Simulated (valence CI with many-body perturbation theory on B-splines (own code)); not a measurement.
## Fl³¹⁺: key properties

Level of theory: relativistic CI+MBPT: five valence electrons over a frozen Dirac-Fock core [Xe] 4f14 5d10, a basis of 7 s, 7 p, 7 d, 7 f, 4 g, 2 h functions for each j, with the one-electron correlation potential Σ1 (screened to all orders), the two-electron term Σ2, the three-electron term Σ3, Breit, model QED; selected single and double excitations, second order for the rest, scaled by the run's own slope (own B-spline code, finite nucleus).

No measured spectrum was set against this ion. As an estimate, large intervals hold to a few tenths of a per cent, small ones and those within an open d or f shell to about a per cent. Among the levels kept, up to 1100 cm⁻¹ of a level comes from second order outside the variational space, and about a tenth of that is noise between levels of different J, which matters for small intervals. The start configuration was taken from a lighter ion of the sequence.

Levels are named by their leading jj configuration (3d3/2^4 stands for four electrons in 3d with j = 3/2), which in mixed levels can hold well under half, so a name can repeat and another be missing.

Rates and lifetimes use the calculated energies. Strong lines usually hold to 10 to 20 %, long lifetimes can be off by a factor of two.

**Question.** What is the ground level?

**Answer.** (5f5/2^5) J=5/2, composition 35 % 5f5 4G° + 20 % 5f5 2F° + 19 % 5f5 6H°, g = 0.738.

**Question.** Name the longest-lived excited levels whose lifetime is computed, and their main decay.

**Answer.** (5f5/2^3 5f7/2^2) J=21/2 at 166840 cm⁻¹ lives 28.9 s, mostly by M1 to (5f5/2^3 5f7/2^2) J=19/2; (5f5/2^4 5f7/2) J=13/2 at 91161 cm⁻¹ lives 129 ms, mostly by M1 to (5f5/2^4 5f7/2) J=15/2. The lifetime of (5f5/2^4 5f7/2) J=15/2 is too uncertain to give, and may be longer.

**Question.** How well does LS coupling describe the low levels?

**Answer.** Among the lowest 20 levels the leading LS term, summed over configurations, holds 32 % on average. For single configurations the figures are 32 % in LS and 90 % in jj coupling. Terms mix most in the J = 9/2 level at 104240 cm⁻¹, where the leading one holds 17 %.

**Question.** What is the ionisation energy?

**Answer.** 891.42 eV.

**Question.** Where does the other parity begin?

**Answer.** At (5f5/2^4 6s) J=7/2, 54556 cm⁻¹.

The run behind this took 20 min of wall time on one thread of Intel Xeon at 2.3 GHz. The host was shared, so the time is rough.
